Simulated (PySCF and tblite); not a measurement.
Values are calculated unless marked as measured or tabulated.
System: C₅H₇BClF, numbered as in [CH3:1]/[CH:2]=[CH:3]\[CH:4]=[C:5](/[F:6])[BH:7][Cl:8].

Geometries: GFN2-xTB; energies: PBE0/pcSseg-1 + D3(BJ); zero-point and thermal terms from GFN2-xTB harmonic modes (soft modes blended into free rotors). Rates follow Eyring's equation with the number of equivalent paths and no tunnelling. (PySCF 2.14 with density fitting, tblite 0.8.)

(1) What barrier does the rotation about the C3–C4 bond (torsion C2–C3–C4–C5 from -180° to -43°, rising) meet, and how fast is it at 298 K?

## Answers

(1) The electronic barrier is 8.3 kcal/mol and ΔG‡(298 K) 8.3 kcal/mol, over a C1 saddle with an imaginary mode of 77i cm⁻¹ (GFN2-xTB). With 2 equivalent paths, k is 1.1×10⁷ s⁻¹, a mean lifetime of the start of 93 ns against this motion. The end lies 4.2 kcal/mol above the start in free energy.

Run time: the calculation behind this (15 atoms in its input) took 3.3 min of wall time on one thread of Intel Xeon at 2.5 GHz, with a peak memory of 0.84 GiB. The host was shared with other jobs, which can slow a run.
